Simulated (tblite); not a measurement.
C₅H₈O₂S.
Atom-mapped SMILES: `[CH2:1]=[CH:2]/[CH:3]=[CH:4]/[S:5]([CH3:6])(=[O:7])=[O:8]` (hydrogens: H9, H10 on C1; H11 on C2; H12 on C3; H13 on C4; H14, H15, H16 on C6)

Computed with GFN2-xTB (tblite), gas phase: Langevin dynamics at 600 K from the optimised GFN2-xTB geometry, time step 0.5 fs, friction 0.01 fs⁻¹, 2000 steps. The instantaneous temperature is 2·E(kin)/(3Nk) with all 3N coordinates.

```
t (fs)  T (K)  E(pot) above start (eV)  C1=C2 (Å)  C2–C3 (Å)  C3=C4 (Å)  C4–S5 (Å)  S5–C6 (Å)  C1–H9 (Å)  C1–C2–C3–C4 (°)
     0    488                    0.000      1.330      1.445      1.327      1.785      1.818      1.078             -179
    25    249                    0.525      1.329      1.449      1.351      1.768      1.794      1.051             -165
    50    309                    0.540      1.348      1.450      1.314      1.760      1.840      1.160             -169
    75    382                    0.613      1.333      1.445      1.299      1.836      1.844      1.103             -174
   100    290                    0.871      1.311      1.490      1.366      1.820      1.772      1.053             -176
   125    422                    0.653      1.310      1.411      1.316      1.841      1.898      1.093             -172
   150    448                    1.053      1.368      1.410      1.298      1.712      1.799      1.080             -171
   175    415                    1.377      1.345      1.424      1.286      1.859      1.877      1.099             -179
   200    745                    0.831      1.322      1.455      1.324      1.752      1.774      1.065              163
   225    636                    1.094      1.322      1.465      1.309      1.864      1.912      1.094              147
   250    632                    1.010      1.354      1.434      1.331      1.819      1.806      1.113              162
   275    539                    1.148      1.326      1.451      1.342      1.792      1.924      1.057              167
   300    554                    0.967      1.336      1.483      1.346      1.855      1.847      1.080             -179
   325    499                    0.907      1.392      1.429      1.305      1.761      1.830      1.078             -164
   350    535                    0.770      1.366      1.426      1.333      1.704      1.798      1.063             -144
   375    403                    1.042      1.309      1.481      1.339      1.778      1.852      1.051             -130
   400    522                    0.584      1.297      1.468      1.292      1.796      1.825      1.114             -139
   425    363                    1.006      1.359      1.417      1.312      1.883      1.847      1.106             -129
   450    383                    1.064      1.371      1.460      1.347      1.774      1.795      1.083             -151
   475    484                    1.298      1.293      1.432      1.349      1.801      1.814      1.137             -156
   500    574                    1.091      1.286      1.505      1.288      1.756      1.827      1.055             -165
   525    662                    0.980      1.375      1.500      1.313      1.897      1.882      1.078             -145
   550    546                    1.622      1.355      1.445      1.341      1.798      1.811      1.153             -138
   575    658                    1.196      1.287      1.463      1.339      1.854      1.912      1.050             -141
   600    793                    1.170      1.294      1.465      1.279      1.815      1.893      1.029             -150
   625    760                    1.185      1.330      1.469      1.305      1.739      1.784      1.143             -178
   650    570                    1.338      1.326      1.519      1.380      1.857      1.876      1.102              179
   675    870                    0.716      1.331      1.437      1.368      1.778      1.807      1.010              159
   700    591                    1.107      1.359      1.402      1.296      1.810      1.820      1.086              156
   725    568                    1.252      1.368      1.482      1.311      1.795      1.812      1.142              149
   750    430                    1.523      1.309      1.530      1.349      1.741      1.880      1.032              151
   775    535                    1.383      1.296      1.490      1.366      1.831      1.778      1.039              164
   800    797                    0.988      1.357      1.451      1.370      1.770      1.857      1.087              169
   825    630                    1.418      1.422      1.476      1.318      1.815      1.764      1.048             -179
   850    660                    1.100      1.328      1.399      1.313      1.780      1.823      1.105             -175
   875    574                    1.099      1.282      1.443      1.363      1.890      1.844      1.109              175
   900    554                    1.186      1.323      1.499      1.410      1.830      1.868      1.111              175
   925    633                    0.954      1.347      1.470      1.352      1.790      1.811      1.076             -173
   950    571                    1.081      1.358      1.419      1.305      1.799      1.868      1.071             -150
   975    582                    0.963      1.371      1.457      1.343      1.769      1.786      1.041             -135
  1000    472                    1.047      1.305      1.501      1.383      1.801      1.859      1.063             -123
```

**Question.** From 500 fs on, how do temperature and potential energy compare with equipartition?

**Answer.** The mean temperature of these 21 frames is 621 K against the target 600 K, and the mean potential energy 1.16 eV against 42 × kT/2 = 1.09 eV for 42 classical harmonic modes. For 16 atoms in a canonical ensemble the temperature itself scatters by T·√(2/(3N)) = 122 K; here its standard deviation is 106 K. The whole run lasts only 10 friction times of 100 fs, so these averages carry a wide statistical error.

**Question.** What are the kinetic and total energies of the listed frame with the highest potential energy?

**Answer.** The one at 550 fs, 1.622 eV above the start. Its kinetic energy is 3NkT/2 = 1.130 eV at 546 K, so the sum is 2.75 eV; over the listed frames the sum runs from 1.01 to 2.81 eV, since the thermostat adds and removes energy.

**Question.** How much do the listed bonds fluctuate from 500 fs on?

**Answer.** 
```csv
bond,at the start (Å),mean (Å),standard deviation (Å)
C1=C2,1.330,1.334,0.035
C2–C3,1.445,1.468,0.035
C3=C4,1.327,1.338,0.034
C4–S5,1.785,1.806,0.042
S5–C6,1.818,1.836,0.041
C1–H9,1.078,1.078,0.039
```

The motion is classical and holds no zero-point motion.

The cost below is that of the whole dynamics run. The run took 46 s wall, 41 s CPU on one thread of an Intel Xeon at 2.50 GHz, no GPU (shared host), and the process peaked at 0.18 GiB of memory.
